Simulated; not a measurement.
Born–Oppenheimer molecular dynamics of BClFH2N (6 atoms, charge 0, multiplicity 1). It starts from a relaxed structure.

The calculation used RKS PBE0-D4/def2-SVP.

```json
{"ensemble": "NVT, Nosé–Hoover chain", "time step": "0.5 fs", "steps asked": "250", "set temperature": "400 K", "thermostat": "time constant 20 fs, chain length 1", "seed": "555159"}
```

Frames 1 fs apart, positions in Å, forces in eV/Å.

Velocities at 10 fs (Å/ps):

```
B 1.75 -1.33 -1.84
F 0.23 0.56 0.63
N -0.36 -2.32 2.17
H -22.53 16.48 -22.60
H 16.56 15.49 3.41
Cl -0.34 0.11 -0.09
```

```xyz
6
Properties=species:S:1:pos:R:3:forces:R:3 time_fs=10 energy_less_start_eV=0.112 T=209
B 0.047 -0.069 -0.075 0.17 0.37 0.12
F -0.019 -0.565 1.158 -0.10 -0.22 -0.19
N 1.268 -0.018 -0.750 -2.16 1.70 -1.63
H 2.068 -0.421 -0.388 2.10 -0.91 0.94
H 1.404 0.609 -1.562 -0.14 -0.86 0.70
Cl -1.429 0.616 -0.785 0.13 -0.08 0.06
6
Properties=species:S:1:pos:R:3:forces:R:3 time_fs=11 energy_less_start_eV=0.188 T=71
B 0.049 -0.070 -0.076 -0.01 0.38 0.25
F -0.019 -0.565 1.159 -0.10 -0.21 -0.25
N 1.267 -0.019 -0.749 -2.94 2.43 -2.41
H 2.058 -0.410 -0.405 3.19 -1.51 1.50
H 1.419 0.620 -1.555 -0.30 -0.99 0.84
Cl -1.429 0.616 -0.785 0.17 -0.09 0.07
6
Properties=species:S:1:pos:R:3:forces:R:3 time_fs=12 energy_less_start_eV=0.130 T=181
B 0.051 -0.071 -0.078 -0.21 0.37 0.41
F -0.018 -0.564 1.159 -0.09 -0.21 -0.31
N 1.264 -0.019 -0.749 -1.66 1.77 -1.86
H 2.076 -0.412 -0.409 2.15 -1.06 1.13
H 1.433 0.622 -1.540 -0.38 -0.77 0.55
Cl -1.429 0.616 -0.785 0.19 -0.10 0.08
6
Properties=species:S:1:pos:R:3:forces:R:3 time_fs=13 energy_less_start_eV=0.071 T=299
B 0.052 -0.072 -0.079 -0.40 0.35 0.57
F -0.018 -0.564 1.159 -0.09 -0.20 -0.35
N 1.260 -0.018 -0.750 0.59 0.32 -0.55
H 2.115 -0.425 -0.402 0.02 -0.10 0.34
H 1.442 0.617 -1.519 -0.33 -0.26 -0.09
Cl -1.430 0.616 -0.785 0.21 -0.11 0.08
6
Properties=species:S:1:pos:R:3:forces:R:3 time_fs=14 energy_less_start_eV=0.129 T=198
B 0.054 -0.072 -0.080 -0.55 0.33 0.70
F -0.018 -0.564 1.160 -0.08 -0.20 -0.38
N 1.256 -0.017 -0.752 2.28 -1.04 0.74
H 2.155 -0.438 -0.392 -1.68 0.65 -0.28
H 1.449 0.609 -1.500 -0.19 0.37 -0.86
Cl -1.430 0.616 -0.785 0.22 -0.11 0.08
6
Properties=species:S:1:pos:R:3:forces:R:3 time_fs=15 energy_less_start_eV=0.217 T=34
B 0.055 -0.072 -0.080 -0.64 0.32 0.75
F -0.018 -0.564 1.159 -0.08 -0.20 -0.38
N 1.253 -0.016 -0.753 3.08 -1.79 1.47
H 2.179 -0.446 -0.384 -2.50 1.00 -0.58
H 1.454 0.604 -1.488 -0.08 0.77 -1.35
Cl -1.430 0.616 -0.785 0.23 -0.11 0.08
6
Properties=species:S:1:pos:R:3:forces:R:3 time_fs=16 energy_less_start_eV=0.220 T=30
B 0.055 -0.071 -0.080 -0.67 0.33 0.73
F -0.018 -0.564 1.159 -0.07 -0.21 -0.36
N 1.253 -0.017 -0.753 3.19 -1.70 1.37
H 2.181 -0.445 -0.381 -2.55 1.01 -0.60
H 1.458 0.607 -1.488 -0.13 0.67 -1.22
Cl -1.430 0.616 -0.785 0.23 -0.11 0.09
6
Properties=species:S:1:pos:R:3:forces:R:3 time_fs=17 energy_less_start_eV=0.137 T=191
B 0.055 -0.071 -0.078 -0.61 0.36 0.61
F -0.018 -0.564 1.159 -0.07 -0.22 -0.32
N 1.254 -0.018 -0.752 2.59 -0.85 0.52
H 2.158 -0.434 -0.384 -1.83 0.68 -0.34
H 1.461 0.616 -1.500 -0.31 0.13 -0.57
Cl -1.430 0.616 -0.785 0.23 -0.11 0.09
6
Properties=species:S:1:pos:R:3:forces:R:3 time_fs=18 energy_less_start_eV=0.078 T=313
B 0.054 -0.070 -0.077 -0.49 0.40 0.43
F -0.018 -0.564 1.158 -0.08 -0.23 -0.25
N 1.258 -0.020 -0.752 1.01 0.48 -0.74
H 2.118 -0.416 -0.390 -0.19 -0.04 0.27
H 1.462 0.626 -1.518 -0.48 -0.50 0.20
Cl -1.430 0.616 -0.785 0.22 -0.11 0.10
6
Properties=species:S:1:pos:R:3:forces:R:3 time_fs=19 energy_less_start_eV=0.138 T=212
B 0.053 -0.069 -0.074 -0.31 0.43 0.20
F -0.019 -0.564 1.157 -0.08 -0.24 -0.17
N 1.262 -0.022 -0.751 -1.36 1.88 -2.01
H 2.075 -0.399 -0.393 2.08 -1.03 1.16
H 1.457 0.632 -1.534 -0.54 -0.93 0.73
Cl -1.430 0.616 -0.785 0.21 -0.10 0.10
6
Properties=species:S:1:pos:R:3:forces:R:3 time_fs=20 energy_less_start_eV=0.210 T=88
B 0.051 -0.067 -0.072 -0.10 0.44 -0.03
F -0.019 -0.565 1.157 -0.08 -0.25 -0.09
N 1.266 -0.023 -0.752 -2.99 2.53 -2.56
H 2.051 -0.391 -0.385 3.44 -1.59 1.71
H 1.447 0.629 -1.544 -0.46 -1.03 0.87
Cl -1.430 0.615 -0.785 0.19 -0.09 0.10
6
Properties=species:S:1:pos:R:3:forces:R:3 time_fs=21 energy_less_start_eV=0.127 T=249
B 0.049 -0.064 -0.070 0.10 0.43 -0.22
F -0.019 -0.565 1.156 -0.08 -0.26 -0.01
N 1.267 -0.022 -0.755 -2.37 1.72 -1.60
H 2.058 -0.397 -0.361 2.44 -1.05 1.18
H 1.433 0.617 -1.546 -0.25 -0.76 0.56
Cl -1.429 0.615 -0.785 0.16 -0.08 0.09
```

Of the whole run (125 fs, mean temperature of the second half 430 K): The conserved energy stayed within 2.2 meV per atom of its start (net change 0.054 meV per atom), so the integration is sound. A run of 0.12 ps of so small a system gives no equilibrium averages.

Time of the run: 3.5 min on 2 threads of Arm Neoverse V2, with other jobs on the host, peak memory 0.13 GiB.
